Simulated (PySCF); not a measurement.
Delta-SCF ions had no search for a lower state. Excitations are Tamm–Dancoff values on a coarser integration grid. The basis has no diffuse functions, so Rydberg states are missing or too high.

Cartesian coordinates (Å):
```xyz
18

B     -2.5032    -0.7442     0.0028
N     -2.4691     0.6840     0.0001
B     -1.2557     1.4274    -0.0021
N     -0.0014     0.7165    -0.0014
B      1.2502     1.4321    -0.0037
N      2.4665     0.6933    -0.0028
B      2.5060    -0.7348     0.0002
N      1.2625    -1.4231     0.0023
B      0.0014    -0.7374     0.0015
N     -1.2571    -1.4278     0.0036
H     -3.5509    -1.3490     0.0045
H     -3.3437     1.1915    -0.0005
H     -1.2777     2.6359    -0.0045
H      1.2677     2.6407    -0.0064
H      3.3391     1.2042    -0.0044
H      3.5560    -1.3355     0.0009
H      1.2775    -2.4346     0.0044
H     -1.2683    -2.4394     0.0055
```
Charge 0, multiplicity 1.

Question: Estimate the LUMO, brightest of the four lowest singlets (TDA), vertical ionisation energy (Delta-SCF), S1 excitation (TDA) and T1 excitation (TDA) that ωB97X-D3(BJ)/def2-TZVP // PBE0-D3(BJ)/def2-SVP in PySCF returns for this input.

Answer: 
The LUMO comes out as 2.06 eV. The brightest of the four lowest singlets (TDA) comes out as 7.93 eV and the vertical ionisation energy (Delta-SCF) is 9.72 eV. The S1 excitation (TDA) is 6.89 eV and the T1 excitation (TDA) is 6.50 eV.
